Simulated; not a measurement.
Co2+, 25 electrons, occupied as [Ar] 3d7 (the NIST ground configuration).

All-electron calculation, scalar-relativistic Kohn-Sham, LDA (Slater exchange, Perdew-Wang correlation), spin-unpolarised, spherical densities, finite nucleus; Fermi nuclear charge, rms radius 3.7875 fm. Program: a radial shooting solver on a logarithmic mesh with Libxc functionals.

Energy parts (eV):
| part | energy |
|---|---|
| total | -37818.484 |
| kinetic | 38290.167 |
| electron-nucleus | -90192.250 |
| Hartree | 15620.486 |
| exchange-correlation | -1536.887 |

Orbitals (lengths in bohr, moments of r in powers of bohr; r(90%) holds 90 % of the orbital's charge):
| orbital | occ. | eigenvalue (eV) | r(90%) |
|---|---|---|---|
| 1s | 2 | -7596.020 | 0.101 |
| 2s | 2 | -915.9370 | 0.397 |
| 2p | 6 | -788.3451 | 0.369 |
| 3s | 2 | -121.0352 | 1.16 |
| 3p | 6 | -84.6944 | 1.26 |
| 3d | 7 | -27.3955 | 1.77 |

The highest occupied level is 3d at -27.395 eV. The electron density at the nucleus is 1.727e+04 e/bohr^3 (large components only). For comparison, the ionisation energy in NIST's Atomic Spectra Database is 33.5 eV (semi-empirical). In exact Kohn-Sham theory the highest level is minus the ionisation energy, but local and semilocal functionals leave it too shallow, through self-interaction and a potential that decays too fast; potentials with the right tail come closer. Summed over all electrons, <r^2> = 16.16 bohr^2, which gives a Langevin (diamagnetic) susceptibility term of -12.8 x 10^-6 cm^3/mol. The density falls to 0.001 e/bohr^3 at r = 3.01 bohr.

Beside tabulated values, note that spin-unpolarised runs miss the spin-polarisation part of the exchange energy of open shells.

Cost: the run behind this took 0.08 s on one thread (processor not recorded).
